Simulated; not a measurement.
Results of a calculation; reference values are marked as such.
Nb+, 40 electrons, occupied as [Kr] 5s(up 0.5, down 0.5) 4d(up 1.5, down 1.5) (fractional occupations, a model configuration).

Code: a radial shooting solver on a logarithmic mesh with Libxc functionals. Model: scalar-relativistic Kohn-Sham, LDA (Slater exchange, Perdew-Wang correlation), spin-polarised, spherical densities, point nucleus.

Energy parts (hartree):
total: -3815.28116
kinetic: 3927.20336
electron-nucleus: -9182.27557
Hartree: 1554.05427
exchange-correlation: -114.26323

Orbitals (lengths in bohr, moments of r in powers of bohr; <r^-3> diverges for s and p1/2):
\begin{tabular}{lrrrrr}
orbital & occ. & eigenvalue (hartree) & <r^2> & <1/r> & <r^-3> \\ \hline
1s & 2 & -690.5705 & 0.001761 & 42.35 & - \\
2s & 2 & -96.92306 & 0.02951 & 9.514 & - \\
2p & 6 & -86.64903 & 0.02321 & 9.268 & 2343 \\
3s & 2 & -16.44409 & 0.2261 & 3.247 & - \\
3p & 6 & -13.08618 & 0.2322 & 3.089 & 383.9 \\
3d & 10 & -7.57853 & 0.2265 & 2.854 & 50.53 \\
4s & 2 & -2.49543 & 1.511 & 1.181 & - \\
4p & 6 & -1.61425 & 1.919 & 1.040 & 53.68 \\
4d & 3 & -0.42651 & 4.608 & 0.6885 & 3.363 \\
5s & 1 & -0.39651 & 11.85 & 0.3959 & - \\
\end{tabular}

The highest occupied level is 5s at -10.790 eV. Summed over all electrons, <r^2> = 44.52 bohr^2, which gives a Langevin (diamagnetic) susceptibility term of -35.3 x 10^-6 cm^3/mol. The density falls to 0.001 e/bohr^3 at r = 4.39 bohr.

The calculation behind this needed 0.21 s on one thread (processor not recorded).
